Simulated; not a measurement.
Reactions of `C=C[SiH2]NC`.

Isolated molecules relaxed with PBE0-D4/def2-TZVP; ΔE leaves out vibrations. CCSD(T)/CBS is the MP2 limit (def2-TZVPP, def2-QZVPP) plus CCSD(T) − MP2 in def2-TZVPP, frozen cores. This one scheme is used for every species. DFT in def2-TZVPP. Open shells (•) are unrestricted, without spin–orbit coupling. For Ge outer-core shells are correlated without core-valence functions, which leaves a few kJ/mol of doubt a bond. Scalar relativity is left out up to krypton. One conformer a species, not always the lowest.

```json
{"reaction": "`C=C[SiH2]NC` → `CC([SiH3])C=N`", "B2PLYP (eV)": "0.53", "r2SCAN-D4 (eV)": "0.46", "ωB97X-V (eV)": "0.46", "PBE-D4 (eV)": "0.39"}
{"reaction": "`C=C[SiH2]NC` → `C=C[SiH2]N` + `[CH2]` (triplet)", "B2PLYP (eV)": "3.99", "r2SCAN-D4 (eV)": "3.85", "ωB97X-V (eV)": "4.22", "PBE-D4 (eV)": "4.17"}
{"reaction": "`C=C[SiH2]NC` + H–F → `CN[SiH2]F` + `C=C`", "B2PLYP (eV)": "-1.70", "r2SCAN-D4 (eV)": "-1.63", "ωB97X-V (eV)": "-1.63", "PBE-D4 (eV)": "-1.49"}
{"reaction": "`C=C[SiH2]NC` → `C=NC[SiH2]C`", "B2PLYP (eV)": "0.41", "r2SCAN-D4 (eV)": "0.36", "ωB97X-V (eV)": "0.38", "PBE-D4 (eV)": "0.29"}
{"reaction": "`C=C[SiH2]NC` + H₂S → `CN[SiH2]S` + `C=C`", "B2PLYP (eV)": "-0.65", "r2SCAN-D4 (eV)": "-0.66", "ωB97X-V (eV)": "-0.63", "PBE-D4 (eV)": "-0.65"}
{"reaction": "`C=C[SiH2]NC` + `CCCCO` → `C=COCCCC` + `CN[SiH3]`", "B2PLYP (eV)": "0.40", "r2SCAN-D4 (eV)": "0.36", "ωB97X-V (eV)": "0.37", "PBE-D4 (eV)": "0.35"}
{"reaction": "`C=C[SiH2]NC` + `[SH][GeH3]` → `C=C[SiH2][S][GeH3]` + CH₃NH₂", "B2PLYP (eV)": "-0.16", "r2SCAN-D4 (eV)": "-0.24", "ωB97X-V (eV)": "-0.20", "PBE-D4 (eV)": "-0.29"}
{"reaction": "`C=C[SiH2]NC` → `C/C(N)=C\\[SiH3]`", "B2PLYP (eV)": "0.25", "r2SCAN-D4 (eV)": "0.11", "ωB97X-V (eV)": "0.21", "PBE-D4 (eV)": "0.07"}
{"reaction": "`C=C[SiH2]NC` + `[SiH3]S` → `C=C[SiH2]S[SiH3]` + CH₃NH₂", "B2PLYP (eV)": "-0.17", "r2SCAN-D4 (eV)": "-0.25", "ωB97X-V (eV)": "-0.21", "PBE-D4 (eV)": "-0.30"}
{"reaction": "`C=C[SiH2]NC` → `[CH3]`• + `C=C[SiH2][NH]`•", "B2PLYP (eV)": "3.94", "r2SCAN-D4 (eV)": "3.75", "ωB97X-V (eV)": "4.13", "PBE-D4 (eV)": "4.09"}
```

Give the CCSD(T)/CBS values in the same order. (Estimate.)

Computed: 0.52, 4.08, -1.59, 0.45, -0.65, 0.47, -0.25, 0.28, -0.24, 4.13 eV.

Largest T1 diagnostic: 0.014, for `C=C[SiH2][NH]`•.

Wall-clock times of runs on species here (2 to 19 atoms): PBE0-D4/def2-TZVPP single point (21 runs), 0.15 to 14 s each on 2 to 4 threads, plus one NVIDIA H100 GPU for 2 of the runs; wB97X-V/def2-TZVPP single point (21 runs), 0.4 to 18 s each on 2 to 4 threads, plus one NVIDIA H100 GPU for 2 of the runs; PBE0-D4/def2-TZVP relaxation (21 runs), 0.6 to 64 s each on 2 to 4 threads, plus one NVIDIA H100 GPU for 2 of the runs; PBE0-D4/def2-TZVP vibrational analysis (18 runs), 1.2 s to 5.3 min each on 2 to 4 threads, plus one NVIDIA H100 GPU for one of the runs. They ran on various AMD EPYC, Arm Neoverse and Intel Xeon processors (where recorded). Some hosts and some GPUs were shared with other jobs. The program was a development build.
